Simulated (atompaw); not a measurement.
# Building the PAW (atompaw) potential for neodymium (Nd) (PBE, scalar-relativistic).

The input file (atompaw 4.2.0.5):

```
Nd 60
GGA-PBE scalarrelativistic loggrid 2001 logderivrange -5 5 251
6 6 5 4 0 0
6 0 1.75
6 1 0.25
5 2 0
4 3 4
0 0 0
c
c
c
c
v
v
c
c
c
v
v
c
c
v
v
3
2.90 2.30 2.55 2.00
n
n
y
2.7
n
y
1
n
modrrkj vanderbiltortho besselshape
bessel
1.95
2.90
2.90
2.65
2.90
2.90
1.50
1.50
PWSCFOUT
UPFDX 0.0125d0 UPFXMIN -7.d0 UPFZMESH 60.d0
END
```

Command:

```bash
atompaw < Nd.input > Nd.log
```

The program printed (summary file):

```
Completed calculations for Nd (AE)

 Exchange-correlation type: GGA, Perdew-Burke-Ernzerhof

 Radial integration grid is logarithmic
 r0 =   1.1230283E-04 h =   6.7381698E-03   n =      2001 rmax =   8.0000000E+01

 Scalar relativistic calculation

 AEatom converged in  47 iterations
   nz     =  60.00
   delta  =       6.853735647234E-14

 All Electron Orbital energies:
  n  l      occupancy      energy
  1  0      2.0000000E+00 -3.1901417E+03
  2  0      2.0000000E+00 -5.1600066E+02
  3  0      2.0000000E+00 -1.1196562E+02
  4  0      2.0000000E+00 -2.2283752E+01
  5  0      2.0000000E+00 -2.9974933E+00
  6  0      1.7500000E+00 -2.7050097E-01
  2  1      6.0000000E+00 -4.6125214E+02
  3  1      6.0000000E+00 -9.4702127E+01
  4  1      6.0000000E+00 -1.6630788E+01
  5  1      6.0000000E+00 -1.6467832E+00
  6  1      2.5000000E-01 -1.0154576E-01
  3  2      1.0000000E+01 -7.0763325E+01
  4  2      1.0000000E+01 -8.5977875E+00
  5  2      0.0000000E+00 -1.5856116E-01
  4  3      4.0000000E+00 -1.5124512E-01

 Total energy
   Total                    :   -19247.92675261720069

 ---
 Completed calculations for Nd (SC)

 Exchange-correlation type: GGA, Perdew-Burke-Ernzerhof

 Radial integration grid is logarithmic
 r0 =   1.1230283E-04 h =   6.7381698E-03   n =      2001 rmax =   8.0000000E+01

 Scalar relativistic calculation

 SCatom converged in   4 iterations
   nz     =  60.00
   delta  =       2.821739262465E-14

 Valence Electron Orbital energies:
  n  l      occupancy      energy
   5  0      2.0000000E+00 -2.9974933E+00
   6  0      1.7500000E+00 -2.7050097E-01
   5  1      6.0000000E+00 -1.6467832E+00
   6  1      2.5000000E-01 -1.0154576E-01
   5  2      0.0000000E+00 -1.5856116E-01
   4  3      4.0000000E+00 -1.5124512E-01

 Total energy
   Total                    :   -19247.92675262843477
   Valence                  :     -536.91318632019988

 PAW parameters:
       lmax =            3
         rc =    2.9060938755310315
        irc =         1509
   rc_shape =    2.3110504166382122
    rc_vloc =    2.5568585216991089
    rc_core =    2.0061013173732816
   Vloc: truncated form - Vps(r)=A.sin(qr)/r for r<rc
   Projector type: modified RKKJ projectors + Vanderbilt ortho.
   Bessel compensation charge shape zeroed at   2.3111E+00

 Number of basis functions     8
 No.   n  nodes  l      Energy         Cp coeff         Occ
  1    5    4    0   -0.2997493E+01 -0.3051569E+00  0.2000000E+01
  2    6    5    0   -0.2705010E+00 -0.4558710E+02  0.1750000E+01
  3    5    3    1   -0.1646783E+01  0.4042584E+01  0.6000000E+01
  4    6    4    1   -0.1015458E+00  0.7817836E+02  0.2500000E+00
  5    5    2    2   -0.1585612E+00  0.1273136E+02  0.0000000E+00
  6  999    3    2    0.2700000E+01  0.4320319E+01  0.0000000E+00
  7    4    0    3   -0.1512451E+00  0.2952497E+00  0.4000000E+01
  8  999    1    3    0.1000000E+01  0.1879528E-05  0.0000000E+00

 Eigenvalues of overlap operator (in the basis of projectors):
    1        2.96822317E-04
    2        4.40695322E-01
    3        2.67808283E+00
    4        2.97435004E+00
    5        3.61690878E+00
    6        3.99790828E+00
    7        2.15703332E+01
    8        6.21915909E+01

 Orbital leakage outside PAW augmentation regions
   orb  is_core?  %out_of_sphere
   1 0    T           0.00
   2 0    T           0.00
   3 0    T           0.00
   4 0    T           0.00
   5 0    F           1.02
   6 0    F          85.82
   2 1    T           0.00
   3 1    T          -0.00
   4 1    T           0.00
   5 1    F           4.53
   6 1    F          96.00
   3 2    T           0.00
   4 2    T           0.00
   5 2    F          50.58
   4 3    F           3.11

 Summary of PAW energies
   Total valence energy     :   -536.91318030333514
   Smooth energy            :     55.65194167342544
   One center               :   -592.56512197676057
   Smooth kinetic           :     29.23274808690816
   Vloc energy              :     20.84323066379007
   Smooth exch-corr         :     -9.36934710129127
   One-center xc            :   -434.86055390327175
```

The run took about 30 s on one core of a shared server CPU.
